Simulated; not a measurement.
All-electron atom: Al+ in [Ne] 3s1 3d1 (not the ground configuration). All-electron calculation, Dirac Kohn-Sham, LDA (Slater exchange, Perdew-Zunger correlation), spin-unpolarised, spherical densities, point nucleus; open shells fill j = l - 1/2 first. Program: a radial shooting solver on a logarithmic mesh with Libxc functionals.

Radial electron density D(r) = 4 pi r^2 rho(r):

```
   r/bohr * D(r) (the largest magnitude, 14.5, reaches the edge; | marks zero)
  0.01431 |         *
  0.01626 |           *
  0.01863 |             *
  0.02117 |                *
  0.02406 |                    *
  0.02757 |                        *
  0.03133 |                            *
  0.03561 |                                 *
   0.0408 |                                      *
  0.04637 |                                          *
  0.05312 |                                               *
  0.06038 |                                                  *
  0.06862 |                                                     *
  0.07862 |                                                      *
  0.08936 |                                                      *
   0.1024 |                                                   *
   0.1164 |                                                *
   0.1322 |                                           *
   0.1515 |                                       *
   0.1722 |                                   *
   0.1957 |                                *
   0.2242 |                                *
   0.2548 |                                 *
    0.292 |                                     *
   0.3318 |                                         *
   0.3771 |                                             *
   0.4321 |                                               *
   0.4911 |                                              *
   0.5582 |                                           *
   0.6395 |                                     *
   0.7268 |                             *
   0.8327 |                     *
   0.9464 |              *
    1.076 |         *
    1.232 |     *
    1.401 |   *
    1.605 |  *
    1.824 |  *
    2.073 |  *
    2.375 | *
    2.699 | *
    3.068 | *
    3.514 |*
    3.994 |*
    4.576 |*
    5.201 |*
    5.911 *
    6.773 *
    7.697 *
    8.748 *
    10.02 *
    11.39 *
    13.05 *
```

D(r) has 2 maxima, at r = 0.0805, 0.446 bohr, and minima at 0.215 bohr, inside which lie 2.20 electrons.

Cost: the calculation behind this took 0.09 s on one thread (processor not recorded).
